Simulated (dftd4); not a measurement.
HfO$_{2}$, charge -1, doublet, geometry from GFN2-xTB (such geometries of metal compounds can be far from the true shape) (the multiplicity is a formal guess).

dftd4 was given this input:
```
$ dftd4 mol.xyz --func pbe0 --charge -1 --json dftd4.json --noedisp --property

# file mol.xyz
3

Hf     0.07930449    -0.00091257     0.09359019
O      0.87529993     0.28197236    -1.46253691
O     -1.58904031    -0.27375928     0.62022524
```

Question: What is the computed dispersion energy (dftd4 4.2.0 with D4 for pbe0)?

Answer: -1.30 kcal/mol

Question: Estimate the partial charges in atom order that D4 for pbe0 returns for this input.

Answer: Hf1 1.15, O2 -1.07, O3 -1.07
